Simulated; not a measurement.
Program: an electronic-structure code.

The input (input.yaml):

```yaml
crystal:
  lattice:
    - [7.398, 0.0, 0.0]
    - [-3.699, 6.406856, 0.0]
    - [0.0, 0.0, 12.0]
  atoms:
    - { symbol: C, position: [0.0104732, 0.00256238, 0.08271081] }
    - { symbol: C, position: [0.22146868, 0.11431697, 0.08015515] }
    - { symbol: C, position: [0.0016313, 0.32360885, 0.07904257] }
    - { symbol: C, position: [0.22161296, 0.44318573, 0.0877704] }
    - { symbol: C, position: [0.00685718, 0.67152756, 0.08783547] }
    - { symbol: C, position: [0.21728743, 0.77954278, 0.08224704] }
    - { symbol: C, position: [0.34209282, -0.00359731, 0.09079146] }
    - { symbol: C, position: [0.55617821, 0.11046658, 0.08379073] }
    - { symbol: C, position: [0.33018349, 0.3321386, 0.08041102] }
    - { symbol: C, position: [0.54467115, 0.44489859, 0.08335304] }
    - { symbol: C, position: [0.33816145, 0.66471999, 0.07679633] }
    - { symbol: C, position: [0.55254197, 0.78618899, 0.0876261] }
    - { symbol: C, position: [0.66926744, 0.00159871, 0.07974891] }
    - { symbol: C, position: [0.88900979, 0.11081376, 0.07865873] }
    - { symbol: C, position: [0.66099104, 0.32283377, 0.08852645] }
    - { symbol: C, position: [0.88888205, 0.43952395, 0.08426028] }
    - { symbol: C, position: [0.66675673, 0.67048348, 0.08457049] }
    - { symbol: C, position: [0.88193312, 0.78518654, 0.08170498] }
basis:
  ecutwfc: 420.0
kpoints:
  mp_grid: { grid: [2, 2, 1] }
hamiltonian:
  xc: pbe
  pseudopotentials: { kind: paw, paw: { folder: soft_1 } }
scf:
  occupations: { method: fermi_dirac, width: 0.05 }
  lower_state_search: "off"
  max_iter: 84
md:
  timestep: 10.0
  n_steps: 25
  ensemble: nve
  temperature: 1000.0
  initial_velocities: maxwell_boltzmann
  seed: 795011
```

Launched with:

```bash
$ dft run input.yaml --threads 1 --pin off --max-ram 3072MiB --backend cpu --events-out ev --progress --plain --runs-dir out
```

Is this a sound run?

The time step is many times too long. The program accepted the input, but its numbers aren't properties of this system. The run was cut off at its time limit.

```
md step     0: t =     0.00 fs  T =  1000.0 K  F+E_penalty+E_count = -4514.77192356 eV  E_kin = 2.197420 eV  conserved = -4512.57450357 eV  (10 SCF iters)
md step     1: t =    10.00 fs  T = 18862.9 K  F+E_penalty+E_count = -4497.33838201 eV  E_kin = 41.449610 eV  conserved = -4455.88877203 eV  (11 SCF iters)
md step     2: t =    20.00 fs  T = 113815296.0 K  F+E_penalty+E_count = -3683.33450478 eV  E_kin = 250100.005604 eV  conserved = 246416.67109880 eV  (17 SCF iters)
md step     3: t =    30.00 fs  T = 1124501681.0 K  F+E_penalty+E_count = -3432.90806647 eV  E_kin = 2471002.463348 eV  conserved = 2467569.55528182 eV  (18 SCF iters)
md step     4: t =    40.00 fs  T = 3135605303.4 K  F+E_penalty+E_count = -4409.25814918 eV  E_kin = 6890241.748907 eV  conserved = 6885832.49075738 eV  (24 SCF iters)
md step     5: t =    50.00 fs  T = 3136664499.0 K  F+E_penalty+E_count = -4354.94071217 eV  E_kin = 6892569.246375 eV  conserved = 6888214.30566305 eV  (17 SCF iters)
md step     6: t =    60.00 fs  T = 3140806036.8 K  F+E_penalty+E_count = -4310.84167937 eV  E_kin = 6901669.944362 eV  conserved = 6897359.10268226 eV  (20 SCF iters)
```

The PBE dynamics run behind this (18 atoms in its input) was stopped at its time limit after 4.2 min of wall time on one thread of Arm Neoverse V1, with a peak memory of 0.63 GiB. The host was shared with other jobs. The program was a development build.
